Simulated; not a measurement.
Reaction (substitution at a C–F bond): `O[CH](F)[GeH2][F]` + NH₃ → `N[CH](O)[GeH2][F]` + H–F

Computed with an electronic-structure code on PBE0-D4/def2-TZVP structures; ΔE is electronic, products minus reactants. CBS: MP2 limit from def2 TZ/QZ plus the TZ coupled-cluster correction, frozen cores. This one scheme is used for every species. DFT in def2-TZVPP. B3LYP here is the variant with VWN-RPA as its local correlation; programs differ in this. For Ge outer-core shells are correlated without core-valence functions, which leaves a few kJ/mol of doubt a bond. Scalar relativity is left out up to krypton. Each species was taken in one conformer, which may not be the lowest.

| level | ΔE (kJ/mol) | difference from CCSD(T)/CBS |
| --- | --- | --- |
| PBE-D4 | -8.0 | 8.2 |
| r2SCAN-D4 | -3.3 | 12.9 |
| PBE0-D4 | -10.5 | 5.7 |
| B3LYP-D4 | -4.8 | 11.4 |
| ωB97M-V | -4.8 | 11.4 |
| PBE | -3.9 | 12.3 |
| r2SCAN | -2.2 | 14.0 |
| PBE0 | -7.0 | 9.2 |
| B3LYP | 1.7 | 17.9 |
| HF/def2-TZVPP | 6.6 | 22.8 |
| MP2/def2-TZVPP | -19.3 | -3.1 |
| SCS-MP2/def2-TZVPP | -12.3 | 3.9 |
| CCSD/def2-TZVPP | -10.3 | 5.9 |
| CCSD(T)/def2-TZVPP | -11.9 | 4.3 |
| HF/def2-QZVPP | 6.7 | 22.9 |
| HF/CBS(def2) | 6.8 | 23.0 |
| CCSD(T)/CBS | -16.2 | 0 |

Largest T1 diagnostic among the species: 0.012.

From PBE to PBE0 (25 % exact exchange), in def2-TZVPP and without D4, ΔE moves by −3.1 kJ/mol. The D4 term adds −6.5 kJ/mol with B3LYP and −3.5 kJ/mol with PBE0; it sums over pairs of atoms, weighted by their polarisabilities, and B3LYP, whose exchange is more repulsive, gets the larger term.

CCSD(T)/CBS has its own doubt, a few kJ/mol and more with outer-core shells, so smaller differences from it don't rank the levels.

Wall-clock times of runs on species here (2 to 11 atoms): B97M-V/def2-TZVPP single point (2 runs), 0.45 to 1.2 s each on 2 threads; B3LYP-D4/def2-TZVPP single point (4 runs), 0.25 to 6 s each on 2 to 4 threads; wB97M-V/def2-TZVPP single point (4 runs), 0.55 to 14 s each on 2 to 4 threads; CCSD(T)/def2-TZVPP single point (4 runs), 0.25 s to 6.1 min each on 2 to 4 threads. They ran on various AMD EPYC and Arm Neoverse processors (where recorded). Some hosts were shared with other jobs. The program was a development build.
